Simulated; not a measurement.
Reaction (substitution at a C–S bond): `CSC(O)[SiH3]` + HCl → `OC([SiH3])Cl` + CH₃SH

Computed with an electronic-structure code on PBE0-D4/def2-TZVP structures; ΔE is electronic, products minus reactants. CBS: MP2 limit from def2 TZ/QZ plus the TZ coupled-cluster correction, frozen cores. This one scheme is used for every species. DFT in def2-TZVPP. B3LYP here is the variant with VWN-RPA as its local correlation; programs differ in this. One conformer a species, not always the lowest.

Question: Is it downhill or uphill in electronic energy at CCSD(T)/CBS, and by how much? (Best estimate.)

Answer: The calculation gave: Uphill: ΔE = +11.5 kJ/mol.

Question: What do these levels give: r2SCAN-D4, B3LYP-D4, ωB97X-V, PBE, B3LYP, MP2/def2-TZVPP, SCS-MP2/def2-TZVPP, CCSD/def2-TZVPP, HF/def2-QZVPP, MP2/def2-QZVPP, SCS-MP2/def2-QZVPP, HF/CBS(def2)? (An estimate is asked.)

Answer: the program gave: r2SCAN-D4 7.3, B3LYP-D4 5.7, ωB97X-V 7.2, PBE 3.8, B3LYP -1.6, MP2/def2-TZVPP 14.6, SCS-MP2/def2-TZVPP 9.7, CCSD/def2-TZVPP 8.8, HF/def2-QZVPP -6.2, MP2/def2-QZVPP 15.1, SCS-MP2/def2-QZVPP 10.2, HF/CBS(def2) -6.2 kJ/mol.

Largest T1 diagnostic among the species: 0.012.

In def2-TZVPP, CCSD(T) changes the Hartree–Fock value by +17.1 kJ/mol (the triples alone add +1.9 kJ/mol) and MP2 changes it by +21.1 kJ/mol. The D4 term adds +7.3 kJ/mol with B3LYP and +4.3 kJ/mol with PBE0; it sums over pairs of atoms, weighted by their polarisabilities, and B3LYP, whose exchange is more repulsive, gets the larger term.

Wall-clock times of runs on species here (2 to 13 atoms): PBE0-D4/def2-TZVPP single point (4 runs), 0.2 to 3.7 s each; wB97X-V/def2-TZVPP single point (4 runs), 0.6 to 10 s each; PBE0-D4/def2-TZVP vibrational analysis (3 runs), 1.5 s to 2.4 min each; CCSD(T)/def2-TZVPP single point (4 runs), 0.25 s to 3.7 min each. They ran on 2 to 4 threads of Arm Neoverse V2 or Intel Xeon 6975P-C (where recorded). Some hosts were shared, so the times are rough. The program was a development build.
